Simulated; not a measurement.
Isolated molecules relaxed with PBE0-D4/def2-TZVP; ΔE leaves out vibrations. CCSD(T)/CBS adds triple-zeta CCSD(T) − MP2 to the extrapolated MP2 energy (def2 sets, frozen cores). This one scheme is used for every species. Functionals use def2-TZVPP. HSE06 is defined as in plane-wave codes. Each species was taken in one conformer, which may not be the lowest.

`BN(C)C=C` + H₂O → `BO` + `C=CNC`  (formal hydrolysis of a B–N bond)

Task: Is it downhill or uphill in electronic energy at CCSD(T)/CBS, and by how much? (Best estimate.)

Result: the program gave: Uphill: ΔE = +23.1 kJ/mol.

Task: What do these levels give: revPBE-D4, PBE0-D4, HSE06-D4, ωB97X-V, ωB97M-V, r2SCAN0, LC-ωPBE, HF/def2-SVP, SCS-MP2/def2-TZVPP, CCSD/def2-TZVPP, CCSD(T)/def2-TZVPP, HF/CBS(def2)? (Best estimate.)

Result: the program gave: revPBE-D4 16.1, PBE0-D4 14.6, HSE06-D4 14.4, ωB97X-V 10.1, ωB97M-V 12.5, r2SCAN0 11.4, LC-ωPBE 7.5, HF/def2-SVP -14.0, SCS-MP2/def2-TZVPP 17.2, CCSD/def2-TZVPP 16.7, CCSD(T)/def2-TZVPP 19.8, HF/CBS(def2) -3.6 kJ/mol.

Task: What do rigid-rotor, harmonic-oscillator terms from PBE0-D4/def2-TZVP frequencies (298.15 K, 1 bar) make of the CCSD(T)/CBS value? (An estimate is asked.)

Result: Computed: ΔZPE = +2.3 kJ/mol, ΔH = +24.4 kJ/mol, ΔS = 28 J/(mol·K), ΔG = +16.1 kJ/mol.

Largest T1 diagnostic among the species: 0.014.

From BLYP to BHLYP (50 % exact exchange), in def2-TZVPP and without D4, ΔE moves by +4.5 kJ/mol. The D4 term adds +8.4 kJ/mol with B3LYP and +4.6 kJ/mol with PBE0; it sums over pairs of atoms, weighted by their polarisabilities, and B3LYP, whose exchange is more repulsive, gets the larger term.

B3LYP here is the variant with VWN-RPA as its local correlation; programs differ in this.

Wall-clock times of runs on species here (3 to 13 atoms): revPBE-D4/def2-TZVPP single point (4 runs), 0.2 to 2.5 s each on 2 to 4 threads; HSE06-D4/def2-TZVPP single point (2 runs), 0.86 to 3 s each on 2 threads; wB97M-V/def2-TZVPP single point (4 runs), 0.55 to 12 s each on 2 to 4 threads; PBE0-D4/def2-TZVP vibrational analysis (4 runs), 0.8 s to 2.3 min each on 2 to 4 threads. The processor was Intel Xeon Platinum 8488C (where recorded). Some hosts were shared, so the times are rough. The program was a development build.
